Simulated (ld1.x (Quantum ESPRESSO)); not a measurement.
Fe ultrasoft: all-electron and pseudo phase curves

ld1.x (Quantum ESPRESSO) 7.5 input, shortened:

```
&input
   title='Fe', zed=26., rel=0, dft='PBESOL', iswitch=3,
   config='[Ar] 3d6 4s1 4p0'
 /
 &inputp
   pseudotype=3, tm=.true., lloc=-2, rcloc=2.40,
   nlcc=.true.
 /
6
4S  1  0   1.00   0.00  2.10  2.65  0.0
4S  1  0   0.00   3.45  2.10  2.65  0.0
3P  2  1   6.00   0.00  1.40  1.50  0.0
4P  3  1   0.00   0.00  1.40  1.50  0.0
3D  3  2   6.00   0.00  1.30  1.45  0.0
3D  3  2   0.00  -0.40  1.30  1.45  0.0
 &test
   configts(1)='3p6 3d6 4s1 4p0'
 /
```

The phase is arctan(r·u′/u) with u = r·R(r), unwrapped; energies in Ry, scanned from -7 to 5 Ry. A pole is an energy at which the radial function vanishes at the test radius. The pseudo phase is shifted by a multiple of π to meet the all-electron one at the reference energy, and phase errors are pseudo minus all-electron; the curves can meet again beyond the range given. Levels narrower than the energy grid can be missing from the lists of poles.

```csv
channel,radius (bohr),reference energy (Ry),"poles, all-electron","poles, pseudo",unbroken range about the reference energy with phases within 0.05 rad,phase error 1 Ry above the reference energy (rad)
s,2.89,-0.89,0.28,0.47,below 0.9,+0.024
p,2.89,-0.54,"-4.98, 1.12","-4.98, 2.44",not even at the reference energy,+0.321
d,2.89,-1.19,"-1.12, 2.65","-1.12, 2.69",below 4.4,-0.000
```

A Bessel basis up to 400 Ry misses an occupied level by 2.00 Ry, so cutoffs and ghosts were not judged. Its overlap operator is not positive definite in a basis up to 400 Ry (lowest eigenvalue s -0.57), so the file is unfit for use: the generalised eigenproblem breaks down once the basis is large enough, and its test numbers describe a broken file.

Phases in the p channel:

| E (Ry) | all-electron | pseudo |
| --- | --- | --- |
| -7.00 | 1.430 | 1.430 |
| -6.48 | 1.423 | 1.423 |
| -5.96 | 1.415 | 1.415 |
| -5.44 | 1.405 | 1.405 |
| -4.92 | -1.728 | -1.727 |
| -4.40 | -1.755 | -1.754 |
| -3.88 | -1.772 | -1.770 |
| -3.36 | -1.793 | -1.790 |
| -2.84 | -1.822 | -1.817 |
| -2.32 | -1.864 | -1.855 |
| -1.80 | -1.937 | -1.913 |
| -1.28 | -2.090 | -2.018 |
| -0.76 | -2.592 | -2.258 |
| -0.24 | -3.978 | -3.007 |
| 0.28 | -4.491 | -4.064 |
| 0.80 | -4.655 | -4.433 |
| 1.32 | -4.743 | -4.577 |
| 1.84 | -4.812 | -4.654 |
| 2.36 | -4.886 | -4.706 |
| 2.88 | -4.995 | -4.746 |
| 3.40 | -5.237 | -4.782 |
| 3.92 | -6.142 | -4.819 |
| 4.44 | -7.277 | -4.862 |
| 4.96 | -7.577 | -4.920 |

Time and hardware: the calculation behind this needed 0.99 s (wall time) on one thread (processor not recorded).
